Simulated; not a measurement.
Reaction (redistribution): `[CH3][In]([NH2])[O][SiH3]` + `C[Se][AlH2]` → `[AlH2][Se][SiH3]` + `C[O][In]([CH3])[NH2]`

Computed with an electronic-structure code on PBE0-D4/def2-TZVP structures; ΔE is electronic, products minus reactants. CCSD(T)/CBS is the MP2 limit (def2-TZVPP, def2-QZVPP) plus CCSD(T) − MP2 in def2-TZVPP, frozen cores. Functionals use def2-TZVPP. HSE06 is defined as in plane-wave codes. def2 core potentials past Kr. For In, Se outer-core shells are correlated without core-valence functions, which leaves a few kJ/mol of doubt a bond. Scalar relativity is left out up to krypton. Each species was taken in one conformer, which may not be the lowest.

```tsv
level	ΔE (kJ/mol)	difference from CCSD(T)/CBS
LDA (SPW92)	81.3	-15.7
revPBE-D4	80.9	-16.1
r2SCAN-D4	91.6	-5.4
r2SCANh-D4	92.1	-4.9
BHLYP-D4	99.0	2.0
B2PLYP	99.7	2.7
revPBE	80.9	-16.1
BLYP	93.6	-3.4
PBE0	85.3	-11.7
r2SCANh	92.1	-4.9
HSE06	85.1	-11.9
CAM-B3LYP	98.7	1.7
HF/def2-SVP	83.4	-13.6
CCSD/def2-SVP	80.6	-16.4
HF/def2-QZVPP	105.6	8.6
HF/CBS(def2)	105.8	8.8
CCSD(T)/CBS	97.0	0
```

Largest T1 diagnostic among the species: 0.015.

Leaving LDA and LC-ωPBE aside and taking each functional with its dispersion term where it has one, the values, not all of them listed here, spread over 19.3 kJ/mol, from revPBE-D4 to B97M-V. From BLYP to BHLYP (50 % exact exchange), in def2-TZVPP and without D4, ΔE moves by +6.9 kJ/mol. At CCSD(T), def2-SVP lies −16.6 kJ/mol from the extrapolated value and def2-TZVPP +2.6 kJ/mol.

CCSD(T)/CBS has its own doubt, a few kJ/mol and more with outer-core shells, so smaller differences from it don't rank the levels.

Wall-clock times of runs on species here (8 to 13 atoms): revPBE-D4/def2-TZVPP single point (4 runs), 1.6 to 12 s each on 2 threads, plus one NVIDIA H100 GPU for 2 of the runs; PBE0-D4/def2-TZVP vibrational analysis (4 runs), 72 s to 2.6 min each on 2 threads, plus one NVIDIA H100 GPU for 2 of the runs. They ran on AMD EPYC 7R13 or Arm Neoverse V1 (where recorded). Some hosts and some GPUs were shared with other jobs. The program was a development build.
